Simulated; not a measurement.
Start from `[SiH3]OC[TeH]` and change one atom or group to get `FCO[SiH3]`.

PBE0-D4/def2-TZVP geometries, multiplicity 1. Each molecule was computed in one conformer, which needn't be the lowest.

Elements past krypton have def2 core potentials.

```
                                        property  `[SiH3]OC[TeH]`
             HOMO energy (B3LYP/def2-TZVPP) / eV            -6.16
            HOMO–LUMO gap (PBE0/def2-TZVPP) / eV             5.57
           LUMO energy (ωB97M-V/def2-TZVPP) / eV             0.96
              HOMO energy (PBE0/def2-TZVPP) / eV            -6.37
size of the dipole moment (B3LYP/def2-TZVPP) / D             0.83
             LUMO energy (B3LYP/def2-TZVPP) / eV            -1.05
```

Problem. What does the change do to each property? (Best estimate.)

Solution. The calculation gave: 
```json
{"property": "HOMO energy (B3LYP/def2-TZVPP) / eV", "`FCO[SiH3]`": "-8.62", "shift": "-2.46"}
{"property": "HOMO–LUMO gap (PBE0/def2-TZVPP) / eV", "`FCO[SiH3]`": "9.03", "shift": "3.46"}
{"property": "LUMO energy (ωB97M-V/def2-TZVPP) / eV", "`FCO[SiH3]`": "1.89", "shift": "0.93"}
{"property": "HOMO energy (PBE0/def2-TZVPP) / eV", "`FCO[SiH3]`": "-8.83", "shift": "-2.46"}
{"property": "size of the dipole moment (B3LYP/def2-TZVPP) / D", "`FCO[SiH3]`": "1.32", "shift": "0.49"}
{"property": "LUMO energy (B3LYP/def2-TZVPP) / eV", "`FCO[SiH3]`": "-0.02", "shift": "1.03"}
```

With PBE0 the HOMO falls by 2.46 eV and the LUMO rises by 1.00 eV, so the gap widens by about 3.46 eV. PBE moves the HOMO by -1.93 eV and ωB97M-V by -2.69 eV. Dipoles are sizes alone; their direction can turn.

B3LYP here is the variant with VWN-RPA as its local correlation; programs differ in this.

Spin–orbit coupling is left out; it splits and shifts lone-pair levels of the heavy atoms by tenths of an eV.

Positive LUMOs are unbound, so they and the gaps depend on the basis.

Wall times of runs on species here (9 to 10 atoms): PBE0-D4/def2-TZVPP single point (2 runs), 3 to 3.3 s each on 2 to 4 threads; B97M-V/def2-TZVPP single point, 11 s on 2 threads; wB97M-V/def2-TZVPP single point (2 runs), 12 to 13 s each on 2 to 4 threads; PBE0-D4/def2-TZVP relaxation (2 runs), 45 s to 3.1 min each on 2 to 4 threads; PBE0-D4/def2-TZVP vibrational analysis, 2 min on 2 threads. The processor was Arm Neoverse V1. The hosts were shared, and the program was a development build.
